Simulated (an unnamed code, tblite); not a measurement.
Removing and adding an electron: (LiCCH)2 ring (C4H2Li2). Charge 0, multiplicity 1. Geometry: PBE0-D4/def2-SVP. The unnamed code, gas phase; energy differences of separate SCF runs; the oxidised species was run as a doublet alone; the reduced species was run as a doublet alone.

```
atom   x (Å)   y (Å)   z (Å)
 Li1   0.896  -0.710  -0.409
  C2   0.874   0.411   1.352
  C3   1.928   0.267   1.980
 Li4  -0.892   0.714   0.405
  C5  -0.872  -0.410  -1.355
  C6  -1.929  -0.269  -1.978
  H7   2.831   0.171   2.560
  H8  -2.835  -0.175  -2.555
```

The xTB rows come from tblite. Correlated methods freeze 4 core orbitals; core or outer-core shells of Li are correlated, in sets that lack core-valence functions. HOMO above LUMO, or a gap near zero within one spin, warns that the state may not be the lowest or that an electron is smeared out.

```csv
level,−HOMO (eV),vertical IE (eV),−LUMO (eV),vertical EA (eV),HOMO–LUMO gap (eV),IE − EA (eV),remarks
HF/def2-TZVPP,–,8.25,–,–,–,–,–
PBE-D4/def2-TZVP,6.02,8.78,1.02,–,5.00,–,gap within one spin near zero (+1 doublet)
r2SCAN-D4/def2-TZVP,6.22,8.82,0.44,–,5.78,–,–
PBE0-D4/def2-TZVP,7.18,9.09,0.43,–,6.76,–,–
MP2/def2-TZVPP,–,10.06,–,–,–,–,–
CCSD(T)/def2-TZVPP,–,9.80,–,–,–,–,–
```

**Question.** Estimate the rows for GFN1-xTB, GFN2-xTB, PBE-D4/def2-TZVPD, r2SCAN-D4/def2-TZVPD, PBE0-D4/def2-TZVPD, CCSD/def2-TZVPP.

**Answer.** 
| level | −HOMO (eV) | vertical IE (eV) | −LUMO (eV) | vertical EA (eV) | HOMO–LUMO gap (eV) | IE − EA (eV) | remarks |
| --- | --- | --- | --- | --- | --- | --- | --- |
| GFN1-xTB | 11.63 | 14.37 | 7.28 | 5.05 | 4.35 | 9.32 | – |
| GFN2-xTB | 9.32 | 12.40 | 4.69 | 2.09 | 4.63 | 10.31 | – |
| PBE-D4/def2-TZVPD | 6.03 | – | 1.06 | -0.03 | 4.97 | – | HOMO above zero (-1 doublet), gap within one spin near zero (-1 doublet) |
| r2SCAN-D4/def2-TZVPD | 6.23 | – | 0.49 | -0.16 | 5.74 | – | HOMO above zero (-1 doublet) |
| PBE0-D4/def2-TZVPD | 7.19 | – | 0.51 | -0.14 | 6.69 | – | HOMO above zero (-1 doublet) |
| CCSD/def2-TZVPP | – | 9.65 | – | – | – | – | – |

   A HOMO above zero means that the electron is unbound at that level or that self-interaction error raises the level; the energy of removing that electron tells which. Raw xTB energy differences between charge states are shifted by several eV; the methods need an empirical correction for them. A negative affinity means that the extra electron isn't bound; its size then hangs on the basis.

Timing (inputs of 8 atoms), wall time on Arm Neoverse V2: PBE-D4/def2-TZVP single point in the unnamed code (2 runs), 0.85 to 1.8 s each on 4 threads; PBE-D4/def2-TZVPD single point in the unnamed code (2 runs), 1.4 to 2.8 s each on 4 threads; PBE0-D4/def2-TZVPD single point in the unnamed code (2 runs), 1.6 to 3.7 s each on 4 threads; r2SCAN-D4/def2-TZVPD single point in the unnamed code (2 runs), 2.5 to 5 s each on 4 threads; CCSD(T)/def2-TZVPP single point in the unnamed code (2 runs), 24 s to 7.5 min each on 4 threads. Each time covers all that its run computed. The hosts were shared, so the times are rough. The unnamed code was a development build.
